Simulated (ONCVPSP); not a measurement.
Building the ONCV potential for bismuth (PBE, fully relativistic).

ONCVPSP 4.0.1 was run on this input:

```
# ATOM AND REFERENCE CONFIGURATION
# atsym  z   nc   nv     iexc    psfile
  Bi 83.00   11    4        4      upf
#
#   n    l    f
    1    0    2.00
    2    0    2.00
    2    1    6.00
    3    0    2.00
    3    1    6.00
    3    2   10.00
    4    0    2.00
    4    1    6.00
    4    2   10.00
    5    0    2.00
    5    1    6.00
    4    3   14.00
    5    2   10.00
    6    0    2.00
    6    1    3.00
#
# PSEUDOPOTENTIAL AND OPTIMIZATION
# lmax
    3
#
#   l,   rc,      ep,       ncon, nbas, qcut
    0    1.45    0.00    4    9    3.70
    1    2.55    0.00    3    6    3.00
    2    1.65    0.00    5   10    7.60
    3    0.85    0.00    4    8   21.70
#
# LOCAL POTENTIAL
# lloc, lpopt,  rc(5),   dvloc0
    4    5    0.55    4.00
#
# VANDERBILT-KLEINMAN-BYLANDER PROJECTORs
# l, nproj, debl
    0    2    1.90
    1    1    3.00
    2    1    1.10
    3    2    0.70
#
# MODEL CORE CHARGE
# icmod, fcfact, rcfact
    0    0.00    0.00
#
# LOG DERIVATIVE ANALYSIS
# epsh1, epsh2, depsh
   -7.00    5.00    0.04
#
# OUTPUT GRID
# rlmax, drl
    6.00    0.01
#
# TEST CONFIGURATIONS
# ncnf
    4
# nvcnf
#   n    l    f
    4
    4    3   14.00
    5    2   10.00
    6    0    2.00
    6    1    2.00
#
    4
    4    3   14.00
    5    2   10.00
    6    0    2.00
    6    1    1.00
#
    4
    4    3   14.00
    5    2   10.00
    6    0    2.00
    6    1    0.00
#
    4
    4    3   14.00
    5    2   10.00
    6    0    1.00
    6    1    4.00
#
```

Command:

```bash
oncvpspr.x < Bi.dat > Bi.out
```

Resulting log (shortened: citation, most of the input echo, consistency checks and plot data are left out):

```
ONCVPSP  (Optimized Norm-Conservinng Vanderbilt PSeudopotential)
relativistic version 4.0.1

#   n    l    f        energy (Ha)
    1    0    2.00    -3.3266370D+03
    2    0    2.00    -5.9714547D+02
    2    1    6.00    -4.8836619D+02    -5.7363201D+02
    3    0    2.00    -1.4411846D+02
    3    1    6.00    -1.1442375D+02    -1.3351562D+02
    3    2   10.00    -9.3048295D+01    -9.7094550D+01
    4    0    2.00    -3.3074277D+01
    4    1    6.00    -2.3762082D+01    -2.8466884D+01
    4    2   10.00    -1.5403751D+01    -1.6281602D+01
    5    0    2.00    -5.7772052D+00
    5    1    6.00    -3.2760291D+00    -4.1816526D+00
    4    3   14.00    -5.4956696D+00    -5.6974101D+00
    5    2   10.00    -9.4601086D-01    -1.0561170D+00
    6    0    2.00    -5.2904226D-01
    6    1    3.00    -1.4946851D-01    -2.2005606D-01

Reference configufation results
  iterations    22
  all-electron total energy (Ha)   -2.15814610D+04

Begin loop to  construct optimized pseudo wave functions
and semi-local pseudopoentials for all angular momenta

   Wellstate for l =  0  n =  7 kap= -1
     eigenvalue =   1.3710
     asymptotic potential =   1.8710
     half-point radius =  2.8774

Calculating optimized projector #   1

 for l=   0

    Fraction of norm inside rc  0.135796
    Optimizing pswf for qcut=   3.71 a_B^-1,  ecut=   6.89 Ha

optimize: ERROR ps0norm > uunorm, code will stop
```

The run stopped because the continuity conditions at rc already need more norm inside rc than the all-electron wave has, so norm conservation cannot be met.

The run took about 0.49 s on one core of a shared server CPU.
